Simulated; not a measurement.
Values are calculated unless marked as measured or tabulated.
Effect of the nuclear size on neutral meitnerium, [Rn] 5f14 6d7 7s2. Level of theory: Dirac Kohn-Sham, PBE, spin-unpolarised, spherical densities, finite nucleus; open shells are shared between the two j in proportion to 2j + 1; Fermi nuclear charge, rms radius 6.02 fm (a radial shooting solver on a logarithmic mesh with Libxc functionals). The rms radius is varied about that value; shifts are against it.

rms radius (fm) = 5.207: total energy shift (eV) -504; density at nucleus (e/bohr^3) 3.031e+07; 1s1/2 shift (meV) -182000; 2s1/2 shift (meV) -37400; 6s1/2 shift (meV) -170; 6p1/2 shift (meV) -16.8; 7s1/2 shift (meV) -16.1; 6d5/2 shift (meV) 6.95; 7p1/2 (empty) shift (meV) 1.14
rms radius (fm) = 5.7367: total energy shift (eV) -177; density at nucleus (e/bohr^3) 2.788e+07; 1s1/2 shift (meV) -63800; 2s1/2 shift (meV) -13100; 6s1/2 shift (meV) -59.4; 6p1/2 shift (meV) -5.90; 7s1/2 shift (meV) -5.62; 6d5/2 shift (meV) 2.44; 7p1/2 (empty) shift (meV) 0.400
rms radius (fm) = 6.0196: total energy shift (eV) 0; density at nucleus (e/bohr^3) 2.675e+07; 1s1/2 shift (meV) 0.000; 2s1/2 shift (meV) 0.000; 6s1/2 shift (meV) 0.000; 6p1/2 shift (meV) 0.000; 7s1/2 shift (meV) 0.000; 6d5/2 shift (meV) 0.000; 7p1/2 (empty) shift (meV) 0.000
rms radius (fm) = 6.3447: total energy shift (eV) 204; density at nucleus (e/bohr^3) 2.556e+07; 1s1/2 shift (meV) 73900; 2s1/2 shift (meV) 15200; 6s1/2 shift (meV) 68.7; 6p1/2 shift (meV) 6.86; 7s1/2 shift (meV) 6.50; 6d5/2 shift (meV) -2.82; 7p1/2 (empty) shift (meV) -0.462
rms radius (fm) = 6.6818: total energy shift (eV) 418; density at nucleus (e/bohr^3) 2.444e+07; 1s1/2 shift (meV) 151000; 2s1/2 shift (meV) 31000; 6s1/2 shift (meV) 140; 6p1/2 shift (meV) 14.1; 7s1/2 shift (meV) 13.3; 6d5/2 shift (meV) -5.77; 7p1/2 (empty) shift (meV) -0.942

Slopes of the eigenvalues against <r^2> in GHz/fm^2, as finite differences over the two radii next to the reference (eigenvalue slopes, not the field-shift constants of lines): 1s1/2 4530000, 2s1/2 931000, 6s1/2 4220, 6p1/2 420, 7s1/2 399, 6d5/2 -173, 7p1/2 (empty) -28.4.

Timing: 5 timed runs behind this needed 0.21 s of wall time each, on one thread (processor not recorded).
